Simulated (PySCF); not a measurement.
SMILES O=CC1=CC[AsH]CC1, C₆H₉AsO

Cartesian coordinates in Å; atom numbers follow the order of the lines, from 1:
```xyz
17

O     3.128   -0.062   -0.126
C     2.179   -0.805   -0.036
C     0.815   -0.398    0.266
C    -0.188   -1.292    0.321
C    -1.569   -0.873    0.590
As   -2.101    0.475   -0.811
C    -0.444    1.562   -0.637
C     0.519    1.056    0.452
H     2.297   -1.898   -0.181
H     0.003   -2.338    0.112
H    -2.270   -1.708    0.600
H    -1.650   -0.334    1.539
H    -1.587   -0.386   -1.940
H    -0.727    2.593   -0.402
H     0.069    1.581   -1.601
H     1.453    1.619    0.408
H     0.065    1.221    1.435
```

The calculation used GIAO wB97X/6-31G magnetisability, rotational g tensor and spin-rotation constants, non-relativistic, gas phase (PySCF 2.14.0). Geometry: GFN2-xTB.

The calculation is non-relativistic, which matters for the atoms heavier than Zn.

Problem. How diamagnetic is it, and how anisotropic?

Solution. Isotropic -1458 × 10⁻³⁰ J/T², or -87.8 × 10⁻⁶ cm³/mol; principal values -1837, -1347, -1192 × 10⁻³⁰ J/T², anisotropy 583 × 10⁻³⁰ J/T² (root of half the summed squared differences of the principal values). The susceptibility is in cgs units.

Problem. Split it along the inertial axes a, b, c into diamagnetic and paramagnetic parts about the centre of mass, with the quadrupole moment.

Solution. 
```csv
axis,χ (10⁻⁶ cm³/mol),diamagnetic (10⁻⁶ cm³/mol),paramagnetic (10⁻⁶ cm³/mol),summed x² of all electrons (Å²),quadrupole Θ (D Å)
a,-81.3,-502.8,421.5,304.7,-21.39
b,-78.8,-1440.6,1361.8,83.7,+12.34
c,-103.4,-1648.0,1544.6,34.8,+9.05
```
Anisotropies 2χaa − χbb − χcc = +19.5 and 2χbb − χaa − χcc = +27.1 × 10⁻⁶ cm³/mol. Θ is traceless in Buckingham's convention.

Problem. And the rotational g tensor?

Solution. 
| axis | rotational constant (GHz) | g | nuclear part | electronic part |
| --- | --- | --- | --- | --- |
| a | 3.3289 | -0.0319 | 0.6273 | -0.6592 |
| b | 0.8206 | -0.0165 | 0.5085 | -0.5250 |
| c | 0.7206 | -0.0055 | 0.5174 | -0.5229 |

Asymmetric top; isotopes 75As, 12C, 1H, 16O; no vibrational averaging.

The PySCF run behind this (17 atoms in its input) took 54 s on one thread of Arm Neoverse N1, with a peak memory of 0.78 GiB. The host was shared, so the time is rough.
